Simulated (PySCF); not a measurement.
Computed shifts of a molecule C₂H₅N₃Si, PBE/pcSseg-1 run with PySCF, GIAO, gas phase, atoms alike by connectivity averaged where their shifts nearly agree, in ppm (number of nuclei): ¹⁵N: 428.3 (1), 418.5 (1), 20.6 (1). ²⁹Si: 8.7 (1). ¹³C: 176.6 (1), 173.2 (1). ¹H: 8.63 (1), 8.52 (1), 5.60 (1), 1.46 (1), 0.79 (1). References: ¹⁵N against NH3 (σ = 267.0 ppm); ²⁹Si against TMS (σ = 335.4 ppm); ¹³C against TMS (σ = 182.0 ppm); ¹H against TMS (σ = 31.49 ppm), references at their B3LYP-D3(BJ)/def2-TZVP geometries, non-relativistic. Geometry: B3LYP-D3(BJ)/def2-SVP. Other conformers were not sampled.

**Question.** Identify the compound among the candidates.
A) N[Si@H]1C=NC=N1
B) N#C/C=N/[SiH2]N
C) N#C/N=C\[SiH2]N
D) N[SiH]1N=CC=N1

**Answer.** D, N[SiH]1N=CC=N1
